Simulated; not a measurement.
The numbers below are computed, except where a source is named.
Species: Cf4+. Configuration: [Hg] 5f8 6p5.75 6d0.25 (fractional occupations, a model configuration).

Level of theory: Dirac Kohn-Sham, PW91, spin-unpolarised, spherical densities, point nucleus; open shells fill j = l - 1/2 first (a radial shooting solver on a logarithmic mesh with Libxc functionals).

Energy parts (hartree):
| part | energy |
|---|---|
| total | -33108.5191 |
| kinetic | 42297.3393 |
| electron-nucleus | -86932.9777 |
| Hartree | 12067.8525 |
| exchange-correlation | -540.7333 |

Orbitals (lengths in bohr, moments of r in powers of bohr; r(90%) holds 90 % of the orbital's charge):
orbital,occ.,eigenvalue (hartree),<r^4>,<r>,r(90%)
1s1/2,2,-4979.890,1.380e-07,0.01237,0.0231
2s1/2,2,-954.3991,0.00001811,0.05106,0.0813
2p1/2,2,-921.7167,0.00001017,0.04098,0.0700
2p3/2,4,-727.8861,0.00002157,0.05209,0.0848
3s1/2,2,-246.9519,0.0006438,0.1334,0.197
3p1/2,2,-232.1836,0.0005404,0.1249,0.190
3p3/2,4,-186.7763,0.0009325,0.1448,0.217
3d3/2,4,-164.1672,0.0005802,0.1244,0.193
3d5/2,6,-155.3252,0.0006750,0.1301,0.201
4s1/2,2,-66.44134,0.01266,0.2884,0.413
4p1/2,2,-59.68290,0.01270,0.2858,0.414
4p3/2,4,-47.46855,0.02065,0.3240,0.467
4d3/2,4,-36.95911,0.02086,0.3182,0.471
4d5/2,6,-34.77107,0.02374,0.3293,0.486
4f5/2,6,-20.92685,0.02273,0.3131,0.482
4f7/2,8,-20.32714,0.02417,0.3184,0.489
5s1/2,2,-16.46744,0.2104,0.5891,0.830
5p1/2,2,-13.72414,0.2454,0.6083,0.864
5p3/2,4,-10.61229,0.4025,0.6884,0.978
5d3/2,4,-6.63265,0.6257,0.7549,1.10
5d5/2,6,-6.16811,0.7220,0.7821,1.13
5f5/2,6,-1.83357,3.488,1.071,1.67
5f7/2,2,-1.76570,3.866,1.097,1.72
6s1/2,2,-3.67519,4.602,1.272,1.80
6p1/2,2,-2.83300,6.899,1.397,1.99
6p3/2,3.75,-2.28562,12.21,1.612,2.30
6d3/2,0.25,-1.31862,38.27,2.113,3.09
6d5/2,0,-1.26835,44.02,2.192,3.20
6f5/2,0,-0.59642,363.0,3.751,5.40
6f7/2,0,-0.59165,376.5,3.786,5.45
7s1/2,0,-1.23759,102.6,2.800,3.91
7p1/2,0,-1.01462,161.5,3.138,4.37
7p3/2,0,-0.90167,237.6,3.460,4.80

The highest occupied level is 6d3/2 at -35.882 eV. The density falls to 0.001 e/bohr^3 at r = 3.29 bohr. Summed over all electrons, <r^2> = 45.76 bohr^2, which gives a Langevin (diamagnetic) susceptibility term of -36.2 x 10^-6 cm^3/mol.

Time and hardware: the run behind this needed 0.26 s of wall time on one thread of Arm Neoverse V2. The host was shared with other jobs.
